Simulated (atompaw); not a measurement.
# An all-electron radial function and its pseudo partner (uranium (U))

Columns: radius, all-electron u(r) and pseudo u(r) of the 6d shell (level -1.60 eV) of uranium in the configuration [Xe] 4f14 5d10 5f4 6s2 6p6 6d0 7s2 7p0; PBE, scalar-relativistic, PAW (atompaw) scheme, atompaw 4.2.0.5.

| r (bohr) | all-electron | pseudo |
| --- | --- | --- |
| 0.115 | -0.0803 | 0.0003 |
| 0.231 | 0.1311 | 0.0026 |
| 0.346 | 0.0961 | 0.0084 |
| 0.462 | -0.0684 | 0.0195 |
| 0.577 | -0.1934 | 0.0366 |
| 0.692 | -0.2348 | 0.0604 |
| 0.808 | -0.2047 | 0.0912 |
| 0.923 | -0.1308 | 0.1279 |
| 1.038 | -0.0365 | 0.1699 |
| 1.154 | 0.0633 | 0.2162 |
| 1.269 | 0.1574 | 0.2643 |
| 1.385 | 0.2425 | 0.3131 |
| 1.500 | 0.3153 | 0.3601 |
| 1.615 | 0.3762 | 0.4039 |
| 1.731 | 0.4261 | 0.4436 |
| 1.846 | 0.4652 | 0.4773 |
| 1.962 | 0.4954 | 0.5049 |
| 2.077 | 0.5175 | 0.5257 |
| 2.192 | 0.5330 | 0.5403 |
| 2.308 | 0.5431 | 0.5493 |
| 2.423 | 0.5485 | 0.5534 |
| 2.538 | 0.5503 | 0.5535 |
| 2.654 | 0.5490 | 0.5507 |
| 2.769 | 0.5453 | 0.5460 |
| 2.885 | 0.5397 | 0.5398 |
| 3.000 | 0.5327 | 0.5327 |

Q: How many radial nodes do the two functions have?

A: The all-electron 6d function has n − l − 1 = 3; the pseudo-wave has 0, since the states of the same l below it are removed with the core.

Q: Where does each function peak?

A: Outermost all-electron maximum near 2.54 bohr, pseudo maximum near 2.54 bohr (to the table’s step).

Q: Is the pseudo-wave norm-conserving?

A: No, it belongs to a PAW set: the norm inside the radius is not constrained, and the difference is carried by the augmentation charge.

Run time: the atompaw run behind this took 2.1 min of wall time on one thread (processor not recorded).
